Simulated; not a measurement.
The gradient vanishes at this geometry of Cl2H2O2Si2 (drawn as Cl[Si@H]1O[Si@H](Cl)O1).

```xyz
8

Cl     2.7507    -1.4554     0.0000
Si     1.2577     0.0018     0.0000
O      0.0187    -1.1284     0.0000
Si    -1.2577    -0.0018     0.0000
Cl    -2.7507     1.4554     0.0000
O     -0.0187     1.1284     0.0000
H      2.2728     1.0853     0.0000
H     -2.2728    -1.0853     0.0000
```
Charge 0, spin multiplicity 1.

Task: Is this stationary point a minimum or a saddle point for PBE0/def2-TZVP, restricted as run? Give the evidence from the Hessian.

Result: Saddle of order 2, 410i, 298i cm⁻¹. Vibrational wavenumbers (cm⁻¹): 410i, 298i, 109, 187, 230, 424, 444, 509, 566, 606, 670, 821 (the lowest ones). The lowest imaginary mode moves mainly H7, H8. Stepping along it and relaxing lowers the energy by 87.6 kcal/mol: the bonds are kept (that point against this one: Cl–Si 2.02 against 2.09 Å; sorted bond angles differing by up to 64°), and the point group is then C2h (minimum).
